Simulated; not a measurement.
Mulliken charges of C$_{2}$H$_{6}$FGa, SMILES `C[CH](F)[GaH2]` from ωB97M-V/def2-TZVPP (PBE0-D4/def2-TZVP geometry).

```csv
atom,x (Å),y (Å),z (Å),charge (e)
C1,-0.156,-0.268,-1.300,-0.298
C2,-0.493,-0.346,0.163,-0.044
F3,-1.669,0.413,0.401,-0.254
Ga4,0.780,0.528,1.444,0.210
H5,-0.989,-0.622,-1.915,0.115
H6,0.089,0.752,-1.603,0.115
H7,0.712,-0.900,-1.513,0.093
H8,-0.740,-1.373,0.446,0.118
H9,0.987,-0.043,2.892,-0.026
H10,1.479,1.859,0.984,-0.029
```

Question: By hand: the dipole of these point charges (1 e Å = 4.8032 D).

Answer: Σ q r = (0.463, -0.182, -0.015) e Å, of length 0.498 e Å = 2.39 D.

Question: How does the dipole of the full density compare? (Best estimate.)

Answer: The calculation gave: (0.270, -0.236, -0.133) e Å, 1.84 D; the point charges give 1.30 times that, at 27° from its direction.

Point charges leave out the atoms' own dipoles, such as those of lone pairs, and Mulliken's split depends on the basis, so the two needn't agree.

Wall times of runs on this molecule (10 atoms): PBE0-D4/def2-TZVPP single point, 2.5 s; B97M-V/def2-TZVPP single point, 8 s; PBE0-D4/def2-TZVP relaxation, 51 s; PBE0-D4/def2-TZVP vibrational analysis, 1.9 min. They ran on 4 threads of Arm Neoverse V1. The hosts were shared, and the program was a development build.
